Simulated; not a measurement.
The same redistribution along the group B, Al, Ga, In.

Computed with an electronic-structure code on PBE0-D4/def2-TZVP structures; ΔE is electronic, products minus reactants. CCSD(T)/CBS adds triple-zeta CCSD(T) − MP2 to the extrapolated MP2 energy (def2 sets, frozen cores). DFT in def2-TZVPP. def2 core potentials past Kr. For Ga, In outer-core shells are correlated without core-valence functions, which leaves a few kJ/mol of doubt a bond. Scalar relativity is left out up to krypton. One conformer a species, not always the lowest.

| reaction | ωB97X-V (kcal/mol) | r2SCAN-D4 (kcal/mol) | B2PLYP (kcal/mol) | CCSD(T)/CBS(def2) (kcal/mol) |
| --- | --- | --- | --- | --- |
| `C=CB(Cl)Cl` + `NC([SiH3])=S` → `NB(Cl)Cl` + `C=CC([SiH3])=S` | -14.5 | -13.9 | -15.5 | -17.0 |
| `C=[CH][Al]([Cl])[Cl]` + `NC([SiH3])=S` → `[NH2][Al]([Cl])[Cl]` + `C=CC([SiH3])=S` | -10.1 | -10.3 | -11.7 | -13.6 |
| `C=[CH][Ga]([Cl])[Cl]` + `NC([SiH3])=S` → `[NH2][Ga]([Cl])[Cl]` + `C=CC([SiH3])=S` | 0.6 | 1.2 | -0.5 | -2.3 |
| `C=[CH][In]([Cl])[Cl]` + `NC([SiH3])=S` → `[NH2][In]([Cl])[Cl]` + `C=CC([SiH3])=S` | 5.9 | 6.2 | 4.7 | 2.5 |

Largest T1 diagnostic: 0.018, for `NC([SiH3])=S`.

Wall times of runs on species here: CCSD(T)/def2-TZVPP single point (10 runs), 15 s to 3.2 min each. They ran on 2 to 4 threads of various AMD EPYC and Arm Neoverse processors (where recorded), plus one NVIDIA H100 GPU for one of the runs. Some shared hosts and GPUs; development build.
